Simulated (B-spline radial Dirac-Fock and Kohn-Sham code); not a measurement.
**Ac⁺: photoemission with Mg Kα (1253.6 eV) photons**

System: the Ac⁺ ion in the configuration [Rn] 5f2 (not the ground configuration).

Level of theory: independent-particle photoionisation in a Dirac-Hartree-Slater potential with a Latter tail, all multipoles, thresholds from Dirac-Fock ΔSCF; a radial finite-basis atomic code. The asymmetry parameter β is from the dipole term alone. Kinetic energies are from the vacuum level. Open shells are spread statistically over j, without multiplet splitting.

The last column is dσ/dΩ = σ/(4π) · [1 − (β/2) P₂(cos θ)] at θ = 0° from the beam of unpolarised light.

```
subshell  electrons  binding (eV)  kinetic (eV)  σ (kb)     β  dσ/dΩ (kb/sr)
   4p1/2          2        1126.0         127.6    27.6  0.00           2.20
   4p3/2          4         934.8         318.8     129  0.63           7.03
   4d3/2          4         685.7         567.9     181  0.50           10.8
   4d5/2          6         650.3         603.3     278  0.81           13.2
   4f5/2          6         321.6         932.0     375  0.89           16.6
   4f7/2          8         313.0         940.6       ?     ?              ?
      5s          2         283.6         970.0    12.3  1.69          0.154
   5p1/2          2         223.3        1030.3    10.7  1.33          0.286
   5p3/2          4         181.1        1072.5    34.7  1.28          0.991
   5d3/2          4         90.45        1163.2    35.1  1.02           1.37
   5d5/2          6         84.32        1169.3    51.8  1.23           1.58
   5f5/2       0.86          3.49        1250.1    1.73  1.04         0.0662
   5f7/2       1.14          3.36        1250.2    1.76  1.05         0.0667
      6s          2         48.55        1205.0    2.49  1.72         0.0282
   6p1/2          2         30.68        1222.9    1.84  1.42         0.0422
   6p3/2          4         24.24        1229.4    5.13  1.35          0.133
```

Q: What are σ and β for 4f7/2?

A: σ = 481 kb, the largest of all subshells and 30 % of the total, and β = 0.91, which gives dσ/dΩ = 20.9 kb/sr.

Values without a named source are computed, but for edge energies of neutral atoms, which are taken from tables.
